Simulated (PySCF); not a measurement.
ClF3H2OSi2, SMILES F[Si](F)(F)O[SiH2]Cl. Heavy atoms are numbered as in [Si:1]([F:2])([F:3])([F:4])[O:5][SiH2:6][Cl:7]. Hydrogens are named by the atom that carries them.

Geometry: B3LYP-D3(BJ)/def2-SVP. The structure was generated by enumeration, and PubChem lists no compound with its InChIKey, so it may never have been made. Other conformers were not sampled.

Calculation: PBE/def2-TZVP (PySCF).

Atomic charges (e), one atom of each kind:

| atom | Löwdin | Mulliken | meta-Löwdin |
|---|---|---|---|
| Si1 | -0.31 | 0.82 | 1.74 |
| F2 | 0.07 | -0.25 | -0.46 |
| O5 | 0.06 | -0.26 | -0.79 |
| Si6 (SiH2) | -0.12 | 0.41 | 0.88 |
| Cl7 | 0.24 | -0.20 | -0.27 |
| H on Si6 | -0.03 | -0.01 | -0.09 |

Computed Mayer and Wiberg (Löwdin basis) orders of the bonds:
| bond | Mayer | Wiberg |
|---|---|---|
| Si1–F2 | 1.22 | 1.76 |
| Si1–F3 | 1.20 | 1.76 |
| Si1–F4 | 1.20 | 1.76 |
| Si1–O5 | 1.23 | 1.62 |
| O5–Si6 | 1.14 | 1.54 |
| Si6–Cl7 | 1.20 | 1.87 |
